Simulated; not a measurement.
Fr II, configuration [Rn].

Method: scalar-relativistic Kohn-Sham, Slater X-alpha with alpha = 0.893, spin-unpolarised, spherical densities, finite nucleus; Fermi nuclear charge, rms radius 5.6951 fm; computed with a radial shooting solver on a logarithmic mesh with Libxc functionals.

Energy parts (hartree):
| part | energy |
|---|---|
| total | -24365.8452 |
| kinetic | 28026.2556 |
| electron-nucleus | -61072.7907 |
| Hartree | 9227.6653 |
| exchange | -546.9754 |

Orbitals (lengths in bohr, moments of r in powers of bohr):
| orbital | occ. | eigenvalue (hartree) | <1/r> | <r^2> | <r> |
|---|---|---|---|---|---|
| 1s | 2 | -3732.328 | 111.4 | 0.0003052 | 0.01479 |
| 2s | 2 | -684.9576 | 26.25 | 0.004586 | 0.06213 |
| 2p | 6 | -580.0315 | 22.55 | 0.003988 | 0.05707 |
| 3s | 2 | -169.7213 | 9.723 | 0.02935 | 0.1601 |
| 3p | 6 | -140.0916 | 8.667 | 0.03083 | 0.1630 |
| 3d | 10 | -112.0770 | 8.094 | 0.02555 | 0.1478 |
| 4s | 2 | -41.51462 | 4.226 | 0.1373 | 0.3489 |
| 4p | 6 | -31.78058 | 3.767 | 0.1582 | 0.3733 |
| 4d | 10 | -21.20525 | 3.403 | 0.1740 | 0.3887 |
| 4f | 14 | -9.70245 | 3.049 | 0.1819 | 0.3927 |
| 5s | 2 | -8.61490 | 1.859 | 0.6188 | 0.7439 |
| 5p | 6 | -5.70961 | 1.607 | 0.7907 | 0.8390 |
| 5d | 10 | -2.49917 | 1.294 | 1.180 | 1.017 |
| 6s | 2 | -1.33390 | 0.7550 | 3.331 | 1.725 |
| 6p | 6 | -0.70609 | 0.5906 | 5.286 | 2.165 |

The highest occupied level is 6p at -19.214 eV. The density falls to 0.001 e/bohr^3 at r = 4.09 bohr. Summed over all electrons, <r^2> = 62.20 bohr^2, which gives a Langevin (diamagnetic) susceptibility term of -49.3 x 10^-6 cm^3/mol. The electron density at the nucleus is 4.457e+06 e/bohr^3 (large components only). For comparison, the ionisation energy in NIST's Atomic Spectra Database is 22 eV (semi-empirical). In exact Kohn-Sham theory the highest level is minus the ionisation energy, but local and semilocal functionals leave it too shallow, through self-interaction and a potential that decays too fast; potentials with the right tail come closer.

Beside tabulated values, note that scalar-relativistic runs lack spin-orbit coupling.

Timing: the calculation behind this took 0.18 s (wall time) on one thread (processor not recorded).
